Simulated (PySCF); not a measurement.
O3S. Atoms are numbered in the order given.

```xyz
4

O      1.4192     0.0000     0.0000
S      0.0000     0.0000     0.0000
O     -0.7096    -1.2290     0.0000
O     -0.7096     1.2290     0.0000
```
Charge 0, spin multiplicity 1.

The structure is a stationary point at ωB97X-D3(BJ)/def2-TZVP.

These are PySCF with PBE/def2-TZVPD values and carry that method's errors.

Mulliken values depend strongly on the basis, most of all with diffuse functions as here. ESP charges are fitted to the potential on shells at 1.4 to 2.0 van der Waals radii. Atomic charges (e):

```json
[
 {"atom": "O1", "meta-Löwdin": "-0.67", "Mulliken": "-0.29", "IAO": "-0.74", "ESP fit": "?"},
 {"atom": "S2", "meta-Löwdin": "2.02", "Mulliken": "0.87", "IAO": "2.22", "ESP fit": "?"},
 {"atom": "O3", "meta-Löwdin": "-0.67", "Mulliken": "-0.29", "IAO": "-0.74", "ESP fit": "?"},
 {"atom": "O4", "meta-Löwdin": "-0.67", "Mulliken": "-0.29", "IAO": "-0.74", "ESP fit": "?"}
]
```

What belongs in the gaps? (Estimate from the structure and the level; the computed values follow.)


- O1, ESP fit: -0.37
- S2, ESP fit: 1.12
- O3, ESP fit: -0.38
- O4, ESP fit: -0.38
